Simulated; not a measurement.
Reactions of `F[SiH]([SiH3])Cl`.

Calculated with an electronic-structure code (gas phase, PBE0-D4/def2-TZVP geometries, no zero-point term in ΔE). CCSD(T)/CBS is the MP2 limit (def2-TZVPP, def2-QZVPP) plus CCSD(T) − MP2 in def2-TZVPP, frozen cores. For Br, Ge outer-core shells are correlated without core-valence functions, which leaves a few kJ/mol of doubt a bond. Scalar relativity is left out up to krypton. Each species was taken in one conformer, which may not be the lowest.

**Question.** Order these by ΔE at CCSD(T)/CBS, lowest first. (Estimate.)
A. `F[SiH]([SiH3])Cl` + `NB1N=C1O` → `N[Si](F)([SiH3])Cl` + `OC1=NB1`
B. `F[SiH]([SiH3])Cl` + `COB(O)OC` → `COB(O)O[SiH3]` + `C[SiH](F)Cl`
C. `F[SiH]([SiH3])Cl` + `OCOC[SiH3]` → `F[SiH](Cl)C[SiH3]` + `OCO[SiH3]`
D. `F[SiH]([SiH3])Cl` + `[PH2][GeH2][SH]` → `F[SiH]([SiH3])P` + `[SH][GeH2][Cl]`
E. `F[SiH]([SiH3])Cl` + `[NH2][AlH][Br]` → `[NH2][AlH][SiH]([SiH3])Cl` + `FBr`

**Answer.** C (-204.8 kJ/mol), B (-195.9 kJ/mol), A (+17.4 kJ/mol), D (+35.2 kJ/mol), E (+540.6 kJ/mol).

Largest T1 diagnostic: 0.014, for `F[SiH]([SiH3])P`.

Wall times of runs on species here: PBE0-D4/def2-TZVP vibrational analysis (12 runs), 7 s to 2.8 min each. They ran on 2 to 4 threads of various AMD EPYC, Arm Neoverse and Intel Xeon processors (where recorded). Some shared hosts; development build.
